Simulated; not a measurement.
`CB(N)[SiH3]` and `CB(F)[SiH3]` differ in one atom or group.

PBE0-D4/def2-TZVP geometries, multiplicity 1. Each molecule was computed in one conformer, which needn't be the lowest.

```csv
property,`CB(N)[SiH3]`
HOMO–LUMO gap (B3LYP/def2-TZVPP) / eV,7.15
HOMO–LUMO gap (ωB97M-V/def2-TZVPP) / eV,11.60
LUMO energy (PBE0/def2-TZVPP) / eV,-0.15
LUMO energy (B3LYP/def2-TZVPP) / eV,-0.33
size of the dipole moment (B3LYP/def2-TZVPP) / D,2.32
size of the dipole moment (PBE/def2-TZVPP) / D,2.38
```

**Question.** What does the change do to each property? (Best estimate.)

**Answer.** The program gave:
```
                                        property  `CB(F)[SiH3]`  shift
           HOMO–LUMO gap (B3LYP/def2-TZVPP) / eV           6.34  -0.81
         HOMO–LUMO gap (ωB97M-V/def2-TZVPP) / eV          10.91  -0.69
              LUMO energy (PBE0/def2-TZVPP) / eV          -1.22  -1.07
             LUMO energy (B3LYP/def2-TZVPP) / eV          -1.42  -1.09
size of the dipole moment (B3LYP/def2-TZVPP) / D           1.33  -0.99
  size of the dipole moment (PBE/def2-TZVPP) / D           1.31  -1.07
```

With PBE0 the HOMO falls by 0.29 eV and the LUMO falls by 1.07 eV, so the gap narrows by about 0.78 eV. PBE moves the HOMO by -0.20 eV and ωB97M-V by -0.32 eV. Dipoles are sizes alone; their direction can turn.

B3LYP here is the variant with VWN-RPA as its local correlation; programs differ in this.

Positive LUMOs are unbound, so they and the gaps depend on the basis.

Wall-clock times of runs on species here (10 to 12 atoms): PBE0-D4/def2-TZVPP single point (2 runs), 3.4 to 5 s each; B97M-V/def2-TZVPP single point (2 runs), 12 to 17 s each; PBE0-D4/def2-TZVP relaxation (2 runs), 29 to 54 s each; PBE0-D4/def2-TZVP vibrational analysis (2 runs), 2.4 to 3.9 min each. They ran on 2 threads of Arm Neoverse V1 (where recorded). Some hosts were shared, so the times are rough. The program was a development build.
